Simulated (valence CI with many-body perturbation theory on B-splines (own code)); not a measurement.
**Level structure of Ra³⁸⁺**

Level of theory: configuration interaction combined with many-body perturbation theory (CI+MBPT): four valence electrons over a frozen Dirac-Fock core [Kr] 4d10, radial functions for each j: 7 s, 7 p, 7 d, 7 f, 4 g, 2 h, with the one-electron correlation potential Σ1, the two-electron term Σ2, the three-electron term Σ3, Breit, model QED; selected CI, second order for the rest (own B-spline code, finite nucleus).

The last digits are not significant, and no measured levels were compared; by estimate large intervals hold to a few tenths of a per cent, small ones and those within an open d or f shell to about a per cent. Only levels of the ground parity were solved; by the run's estimate the other parity begins above the list, which can be wrong where configurations are misplaced.

Levels 1 to 35 of 35, with energies above the lowest level, (4f5/2^4) J=4. "Leading %" is the weight of the configuration and term that name the level; weights of strongly mixed levels are sums over their largest components and can fall short. In the jj column 3d3/2^4 stands for four electrons in 3d with j = 3/2. Lifetimes count E1, E2, E3, M1 and M2 decay at the calculated energies, and are blank where another channel may lead or the interval is too uncertain; long ones can be off by a factor of two.

| No. | Configuration | Term | J | E (eV) | Leading % | g | Lifetime | Leading jj |
| --- | --- | --- | --- | --- | --- | --- | --- | --- |
| 1 | 4f⁴ | ⁵I | 4 | 0.000 | 54 | 0.720 |  | 4f5/2^4 (86 %) |
| 2 | 4f⁴ | ³F | 2 | 5.397 | 34 | 0.872 | 29.5 s | 4f5/2^4 (96 %) |
| 3 | 4f⁴ | ⁵I | 5 | 7.658 | 78 | 0.927 | 98.1 μs | 4f5/2^3 4f7/2 (91 %) |
| 4 | 4f⁴ | ⁵I | 4 | 11.267 | 27 | 0.975 | 95.3 μs | 4f5/2^3 4f7/2 (83 %) |
| 5 | 4f⁴ | ⁵I | 6 | 11.474 | 52 | 0.996 | 916 μs | 4f5/2^3 4f7/2 (75 %) |
| 6 | 4f⁴ | ⁵F | 1 | 11.954 | 66 | 0.208 | 269 μs | 4f5/2^3 4f7/2 (96 %) |
| 7 | 4f⁴ | ³K | 7 | 12.905 | 38 | 1.014 | 27.5 ms | 4f5/2^3 4f7/2 (86 %) |
| 8 | 4f⁴ | ³G | 3 | 13.383 | 38 | 1.008 | 244 μs | 4f5/2^3 4f7/2 (96 %) |
| 9 | 4f⁴ | ⁵G | 2 | 13.731 | 44 | 0.734 | 234 μs | 4f5/2^3 4f7/2 (95 %) |
| 10 | 4f⁴ | ³K | 8 | 13.810 | 27 | 1.027 | 212 ms | 4f5/2^3 4f7/2 (91 %) |
| 11 | 4f⁴ | ⁵G | 3 | 14.300 | 45 | 1.026 | 91.2 μs | 4f5/2^3 4f7/2 (97 %) |
| 12 | 4f⁴ | ⁵S | 2 | 15.006 | 30 | 1.415 | 490 μs | 4f5/2^3 4f7/2 (87 %) |
| 13 | 4f⁴ | ³P | 0 | 15.411 | 53 |  | 226 ms | 4f5/2^4 (91 %) |
| 14 | 4f⁴ | ³G | 5 | 16.917 | 28 | 1.098 | 322 μs | 4f5/2^3 4f7/2 (83 %) |
| 15 | 4f⁴ | ³K | 6 | 18.842 | 47 | 0.963 | 45.0 μs | 4f5/2^2 4f7/2^2 (82 %) |
| 16 | 4f⁴ | ⁵F | 4 | 19.284 | 39 | 1.188 | 246 μs | 4f5/2^3 4f7/2 (62 %) |
| 17 | 4f⁴ | ⁵I | 7 | 20.532 | 52 | 1.039 | 81.5 μs | 4f5/2^2 4f7/2^2 (76 %) |
| 18 | 4f⁴ | ³M | 8 | 21.772 | 40 | 1.070 | 105 μs | 4f5/2^2 4f7/2^2 (81 %) |
| 19 | 4f⁴ | ⁵D | 1 | 22.080 | 71 | 1.490 | 167 μs | 4f5/2^3 4f7/2 (93 %) |
| 20 | 4f⁴ | ⁵G | 4 | 22.487 | 42 | 1.094 | 109 μs | 4f5/2^3 4f7/2 (54 %) |
| 21 | 4f⁴ | ³H | 4 | 22.813 | 33 | 1.035 | 45.1 μs | 4f5/2^2 4f7/2^2 (75 %) |
| 22 | 4f⁴ | ⁵F | 2 | 23.213 | 40 | 1.129 | 57.3 μs | 4f5/2^2 4f7/2^2 (87 %) |
| 23 | 4f⁴ | ⁵G | 5 | 23.464 | 34 | 1.131 | 82.2 μs | 4f5/2^2 4f7/2^2 (64 %) |
| 24 | 4f⁴ | ³G | 3 | 23.538 | 44 | 0.940 | 55.4 μs | 4f5/2^2 4f7/2^2 (95 %) |
| 25 | 4f⁴ | ⁵F | 5 | 23.915 | 37 | 1.124 | 109 μs | 4f5/2^2 4f7/2^2 (66 %) |
| 26 | 4f⁴ | ³F | 2 | 23.965 | 29 | 1.181 | 72.8 μs | 4f5/2^2 4f7/2^2 (80 %) |
| 27 | 4f⁴ | ³H | 6 | 24.061 | 36 | 1.127 | 520 μs | 4f5/2^3 4f7/2 (70 %) |
| 28 | 4f⁴ | ³P | 1 | 24.555 | 63 | 1.025 | 72.5 μs | 4f5/2^2 4f7/2^2 (94 %) |
| 29 | 4f⁴ | ⁵D | 3 | 24.708 | 32 | 1.233 | 223 μs | 4f5/2^2 4f7/2^2 (60 %) |
| 30 | 4f⁴ | ³M | 9 | 25.448 | 69 | 1.037 | 113 μs | 4f5/2^2 4f7/2^2 (99 %) |
| 31 | 4f⁴ | ³L | 8 | 25.571 | 64 | 1.009 | 197 μs | 4f5/2^2 4f7/2^2 (96 %) |
| 32 | 4f⁴ | ³F | 4 | 26.110 | 49 | 1.176 | 88.8 μs | 4f5/2^2 4f7/2^2 (87 %) |
| 33 | 4f⁴ | ³P | 0 | 26.250 | 92 |  | 225 μs | 4f5/2^2 4f7/2^2 (97 %) |
| 34 | 4f⁴ | ³H | 5 | 26.311 | 49 | 1.067 | 104 μs | 4f5/2^2 4f7/2^2 (78 %) |
| 35 | 4f⁴ | ⁵D | 2 | 26.313 | 37 | 1.143 | 69.3 μs | 4f5/2^2 4f7/2^2 (66 %) |

Where two levels of one J and parity lie close, their mixing, g and order are uncertain.

The ionisation energy to 4f³ ⁴I°9/2 of the next ion comes out as 1661.4 eV (NIST: 1680 ± 80 eV (theoretical)). All 35 levels together are meant to be complete up to 26.593 eV.

The calculation behind this took 2.5 min on one thread of Arm Neoverse N1. The host was shared with other jobs.
